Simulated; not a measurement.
`CC(C)(C)[O][Ge][Cl]` + `CC(C)[O][Ge][F]` → `CC(C)[O][Ge][Cl]` + `CC(C)(C)[O][Ge][F]`  (redistribution)

Calculated with an electronic-structure code (gas phase, PBE0-D4/def2-TZVP geometries, no zero-point term in ΔE). CCSD(T)/CBS is the MP2 limit (def2-TZVPP, def2-QZVPP) plus CCSD(T) − MP2 in def2-TZVPP, frozen cores. Functionals use def2-TZVPP. For Ge outer-core shells are correlated without core-valence functions, which leaves a few kJ/mol of doubt a bond. Scalar relativity is left out up to krypton. Each species was taken in one conformer, which may not be the lowest.

`CC(C)(C)[O][Ge][Cl]`:

Cartesian coordinates in Å:
```
C -1.404 0.145 0.095
C 0.113 0.099 0.190
C 0.671 -1.156 -0.462
C 0.559 0.191 1.640
O 0.666 1.256 -0.455
Ge 0.742 2.046 -2.019
Cl -0.446 0.731 -3.371
H -1.781 1.071 0.533
H -1.841 -0.694 0.640
H -1.731 0.087 -0.944
H 0.313 -2.044 0.064
H 1.762 -1.150 -0.418
H 0.360 -1.226 -1.505
H 0.187 1.111 2.095
H 1.649 0.192 1.703
H 0.180 -0.659 2.213
```

`CC(C)[O][Ge][F]`:

Z-matrix (Å, degrees):
```
C
C 1 1.516
H 1 1.093 2 110.2
H 1 1.092 2 110.6 3 119.9
H 1 1.092 2 110.4 3 -119.4
C 2 1.516 1 112.6 3 -61.7
O 2 1.426 1 110.9 3 173.3
H 2 1.097 1 108.6 3 58.6
H 6 1.092 2 110.4 1 -178.9
H 6 1.092 2 110.6 1 -58.2
H 6 1.093 2 110.2 1 61.7
Ge 7 1.760 2 134.4 1 62.8
F 12 1.774 7 100.9 2 0.1
```

`CC(C)[O][Ge][Cl]`:

Cartesian coordinates in Å:
```
C -1.136 0.085 -0.802
C -0.403 0.296 0.507
C 0.344 -0.937 0.973
O 0.470 1.421 0.428
Ge 1.892 1.957 -0.451
Cl 2.363 0.267 -1.824
H -0.445 -0.214 -1.593
H -1.889 -0.698 -0.688
H -1.643 1.003 -1.106
H -1.135 0.570 1.276
H 0.867 -0.734 1.910
H 1.072 -1.258 0.226
H -0.357 -1.757 1.144
```

`CC(C)(C)[O][Ge][F]`:

```xyz
16

C     0.982   -0.911   -1.087
C     0.036   -0.134   -0.186
C     0.052   -0.703    1.225
C     0.394    1.345   -0.182
O    -1.270   -0.306   -0.754
Ge   -2.896    0.236   -0.361
F    -2.596    1.191    1.104
H     2.010   -0.834   -0.724
H     0.700   -1.965   -1.113
H     0.942   -0.519   -2.105
H    -0.627   -0.147    1.873
H     1.058   -0.642    1.647
H    -0.249   -1.753    1.211
H    -0.284    1.904    0.464
H     1.414    1.488    0.183
H     0.335    1.749   -1.195
```

```
              species  r2SCAN-D4 energy (Eh)
`CC(C)(C)[O][Ge][Cl]`            -2770.28627
    `CC(C)[O][Ge][F]`            -2370.63759
   `CC(C)[O][Ge][Cl]`            -2730.97703
 `CC(C)(C)[O][Ge][F]`            -2409.94679
```

Problem. Work out ΔE.

Solution. ΔE = (-2730.97703) + (-2409.94679) − (-2770.28627) − (-2370.63759) = 0.00004 Eh = +0.1 kJ/mol. CCSD(T)/CBS gives +0.2 kJ/mol.

Largest T1 diagnostic among the species: 0.014.

Wall-clock times of runs on species here (13 to 16 atoms): PBE0-D4/def2-TZVPP single point (4 runs), 1.8 to 6.5 s each on one NVIDIA H100 GPU, with 2 to 4 threads; r2SCAN-D4/def2-TZVPP single point (4 runs), 2.2 to 7 s each on one NVIDIA H100 GPU, with 2 to 4 threads; MP2/def2-QZVPP single point (4 runs), 4.8 to 11 s each on one NVIDIA H100 GPU, with 2 to 4 threads; CCSD(T)/def2-TZVPP single point (4 runs), 7.5 to 17 s each on one NVIDIA H100 GPU, with 2 to 4 threads; PBE0-D4/def2-TZVP relaxation (4 runs), 13 to 36 s each on one NVIDIA H100 GPU, with 2 to 4 threads; PBE0-D4/def2-TZVP vibrational analysis (2 runs), 1.9 to 2.3 min each on one NVIDIA H100 GPU, with 3 to 4 threads. The processor was AMD EPYC 7R13 (where recorded). Some hosts and some GPUs were shared, so the times are rough. The program was a development build.
